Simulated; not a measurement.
Species: Th+. Configuration: [Rn] 7s2 7d1 (not the ground configuration). Method: scalar-relativistic Kohn-Sham, r2SCAN, spin-polarised, spherical densities, finite nucleus; open shells are filled with parallel spins first (spin-orbit coupling, left out, can overturn this in heavy ions); meta-GGA in the generalised Kohn-Sham scheme; Fermi nuclear charge, rms radius 5.7848 fm; computed with a radial shooting solver on a logarithmic mesh with Libxc functionals.

Normalised radial functions P(r) = r R(r), r in bohr:

r,6s up
0.003027,0.1116
0.00501,0.1259
0.008294,0.1102
0.01373,0.0364
0.02273,-0.0982
0.03792,-0.1900
0.06277,-0.0268
0.1039,0.2601
0.172,-0.0262
0.2847,-0.3480
0.4751,0.4259
0.7864,0.0939
1.302,-0.9556
2.155,-0.5473
3.567,-0.0607
5.905,-0.0008
9.853,0.0000
16.31,0.0000

6s up: eigenvalue -59.069 eV, 5 radial nodes at r = 0.0160, 0.0655, 0.168, 0.372, 0.816 bohr, <r> = 1.53 bohr, 90 % of the charge inside 2.17 bohr.

Time and hardware: the calculation behind this needed 0.31 s (wall time) on one thread (processor not recorded).
